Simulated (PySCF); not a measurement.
Lowest empty level (eV) of eight silicon and germanium compounds: PBE beside CAM-B3LYP, computed with PySCF for isolated molecules in the bases named; differences from unrounded values. The eight are the first of their class met in an unordered collection, after screening for sound electronic states; none was chosen by its value. Each molecule has one DFT geometry for both levels.

```
molecule                                                                basis  CAM-B3LYP    PBE  difference
------------------------------------------------------------------  ---------  ---------  -----  ----------
GeFCl2Br, SMILES [Cl][Ge]([F])([Cl])[Br]                            def2-TZVP      -1.65  -3.59       -1.94
C2H6ClNSi2, SMILES C(#C[SiH2]N)[SiH2]Cl                             def2-TZVP      -0.17  -2.13       -1.96
H₄S₄Si, SMILES S[Si](S)(S)S                                         def2-TZVP       0.52  -1.50       -2.02
Si(Cl)(Br)(Me)(NH2) (CH5BrClNSi), SMILES Cl[Si](C)(Br)N             def2-TZVP       1.30  -0.51       -1.81
H10N2Si3, SMILES N[SiH2]N[SiH2][SiH3]                               def2-TZVP       0.93  -0.94       -1.87
(methylsilylamino)silylmethane (C2H11NSi2), SMILES C[SiH2]N[SiH2]C  def2-TZVP       1.35  -0.40       -1.74
CH₃F₃OSi, SMILES FC(F)(F)[SiH2]O                                    def2-TZVP       0.62  -1.18       -1.80
C3H8N2Si, SMILES N[C@@H]1CN=C1[SiH3]                                def2-TZVP       0.28  -1.93       -2.21
```

PBE lies below CAM-B3LYP in 8 and above it in 0 of the eight; the mean signed difference is -1.92 and the largest -2.21 eV.
